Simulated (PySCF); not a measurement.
## Trend along the halogens: MHg molecules

PBE with double-zeta basis sets in PySCF, for the lowest determinant that a PBE0 search found; no spin–orbit coupling. De refers to high-spin ground-configuration atoms. A positive dipole means M(−)Hg(+).

```
 M     basis  state (unpaired electrons)  Re (Å)  ωe (cm⁻¹)  De (eV)  μ (D)
 F  def2-SVP               doublet (σ ↑)   2.084        408     1.60   2.44
 I  def2-SVP               doublet (σ ↑)   2.867        106     0.58   2.15
At  def2-SVP               doublet (σ ↑)   2.977       85.8     0.49   1.84
```

The shortest bond is that of HgF (2.084 Å), the longest that of HgAt (2.977 Å).

Down a group the atoms grow and get heavier, so bonds lengthen and wavenumbers fall; this series shows no clear exception.

Weak bonds: HgAt. Basis-set superposition, not corrected here, can be much of De in a small basis, most of all at correlated wavefunction levels. Functionals without a dispersion term scatter widely for such bonds, and LDA overbinds them. Spin–orbit coupling is left out, which matters for elements this heavy, above all for dissociation energies. States were picked by a PBE0 search and need not be the measured ground states.
